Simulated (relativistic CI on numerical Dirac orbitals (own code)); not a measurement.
Pu LXX: computed level list

Method of calculation: Dirac-Coulomb-Breit CI, KLI orbitals optimised for each configuration, model QED, unscaled Slater integrals (own radial code, finite nucleus).

CI space (outside the closed core [Ne]): 3s²3p⁶3d⁷, 3s²3p⁵3d⁸, 3s²3p⁴3d⁹, 3s3p⁶3d⁸, 3p⁶3d⁹, 3s3p⁵3d⁹, 3s²3p⁶3d⁶4s, 3s²3p⁶3d⁶4p, 3s²3p⁴3d⁸4s, 3s²3p⁶3d⁶4d, 3s²3p⁵3d⁷4s, 3s²3p⁴3d⁸4p, 3s²3p⁶3d⁶4f, 3s²3p⁴3d⁸4d, 3s²3p⁵3d⁷4p, 3s3p⁵3d⁸4s, 3s²3p⁶3d⁵4s², 3s3p⁵3d⁸4p, 3s²3p⁵3d⁷4d, 3s²3p⁶3d⁵4s4p, 3s²3p⁵3d⁷4f, 3s3p⁶3d⁷4s, 3s3p⁵3d⁸4d, 3s²3p⁶3d⁶5s, 3s²3p⁶3d⁵4s4d, 3p⁶3d⁸4s, 3s²3p⁵3d⁶4s², 3s²3p⁶3d⁶5p, 3s3p⁶3d⁷4p, 3s²3p⁶3d⁶5d, 3p⁶3d⁸4p, 3s²3p⁶3d⁶5f, 3s3p⁶3d⁶4s², 3s²3p⁵3d⁷5s. Levels of other configurations are missing.

The lowest level is 3s²3p⁶3d⁷ ⁴F9/2, with 53 % of that term; Hund's rules for 3s²3p⁶3d⁷ give ⁴F with J = 9/2, in agreement.

```
No.  Configuration  Term     J   E (eV)    %  Next component (%)           jj configuration (%)
  1      3s²3p⁶3d⁷    ⁴F   9/2    0.000   53               40 ²G                  3d5/2^3 (100)
  2      3s²3p⁶3d⁷    ²P   3/2   18.558   49               30 ²D                  3d5/2^3 (100)
  3      3s²3p⁶3d⁷    ²D   5/2   29.764   53               21 ⁴P                   3d5/2^3 (99)
  4      3s²3p⁶3d⁷    ⁴F   7/2  211.239   81               18 ²G          3d3/2^3 3d5/2^4 (100)
  5      3s²3p⁶3d⁷    ⁴F   9/2  218.921   40               37 ²H          3d3/2^3 3d5/2^4 (100)
  6      3s²3p⁶3d⁷    ⁴P   3/2  225.707   38               32 ²D          3d3/2^3 3d5/2^4 (100)
  7      3s²3p⁶3d⁷    ⁴P   5/2  229.027   54               25 ²D           3d3/2^3 3d5/2^4 (99)
  8      3s²3p⁶3d⁷    ²H  11/2  229.852  100                              3d3/2^3 3d5/2^4 (100)
  9      3s²3p⁶3d⁷    ²P   1/2  229.889   52               48 ⁴P          3d3/2^3 3d5/2^4 (100)
 10      3s²3p⁶3d⁷    ²F   7/2  241.722   62               34 ²G          3d3/2^3 3d5/2^4 (100)
 11      3s²3p⁶3d⁷    ²F   5/2  246.801   57               32 ²D           3d3/2^3 3d5/2^4 (99)
 12      3s²3p⁶3d⁷    ²D   3/2  273.660   89                7 ²P           3d3/2^3 3d5/2^4 (99)
 13      3s²3p⁶3d⁷    ⁴F   5/2  431.456   70               26 ²D          3d3/2^2 3d5/2^5 (100)
 14      3s²3p⁶3d⁷    ⁴P   3/2  438.036   37               36 ⁴F          3d3/2^2 3d5/2^5 (100)
 15      3s²3p⁶3d⁷    ²H   9/2  442.354   55               38 ²G          3d3/2^2 3d5/2^5 (100)
 16      3s²3p⁶3d⁷    ⁴P   1/2  445.501   52               48 ²P          3d3/2^2 3d5/2^5 (100)
 17      3s²3p⁶3d⁷    ²G   7/2  445.979   48               36 ²F           3d3/2^2 3d5/2^5 (99)
 18      3s²3p⁶3d⁷    ²D   5/2  481.909   64               23 ²F           3d3/2^2 3d5/2^5 (99)
 19      3s²3p⁶3d⁷    ²D   3/2  660.847   49               29 ⁴F            3d3/2 3d5/2^6 (100)
 20     3p⁵3d⁸(3F)   ⁴G°  11/2  686.653   86              14 ²H°           3p3/2^3 3d5/2^4 (99)
 21     3p⁵3d⁸(1D)   ²D°   5/2  703.039   55              18 ²F°          3p3/2^3 3d5/2^4 (100)
 22     3p⁵3d⁸(1D)   ²F°   7/2  704.971   53              39 ⁴D°          3p3/2^3 3d5/2^4 (100)
 23     3p⁵3d⁸(3F)   ⁴F°   9/2  712.276   56              37 ²G°          3p3/2^3 3d5/2^4 (100)
 24     3p⁵3d⁸(1D)   ²P°   1/2  729.813   55              29 ²S°           3p3/2^3 3d5/2^4 (99)
 25     3p⁵3d⁸(3F)   ²F°   7/2  748.618   43              42 ⁴D°           3p3/2^3 3d5/2^4 (99)
 26     3p⁵3d⁸(1S)   ²P°   3/2  750.565   59              14 ⁴D°           3p3/2^3 3d5/2^4 (99)
 27     3p⁵3d⁸(3F)   ²D°   5/2  752.359   57              17 ²F°           3p3/2^3 3d5/2^4 (99)
 28     3p⁵3d⁸(1S)   ²P°   3/2  765.114   44              27 ²D°           3p3/2^3 3d5/2^4 (98)
 29     3p⁵3d⁸(3F)   ⁴G°   9/2  908.255   64              23 ²G°  3p3/2^3 3d3/2^3 3d5/2^5 (100)
 30     3p⁵3d⁸(3F)   ⁴F°   7/2  915.908   33              30 ⁴D°  3p3/2^3 3d3/2^3 3d5/2^5 (100)
```

Energies count from the lowest computed level; ° marks odd parity. Percentages are summed over parent terms; the parents shown are those of the largest component, closed shells are left out there. Filled j subshells are mostly left out of the jj labels.

The mean weight of the leading LS term, summed over parents, in these 30 levels is 57 %, and that of the leading jj configuration (from the same eigenvectors) 100 %, so the LS labels are nominal.

At this charge energies of transitions that change n are usually good to better than 1 %, and those within a shell (Δn = 0) to a few per cent.

LS names give the leading component of a level, which can be under half, so a name can repeat, a term be missing and a line seem to break the LS rules.

Run time: the run behind this took 10 s of wall time on one thread (processor not recorded).
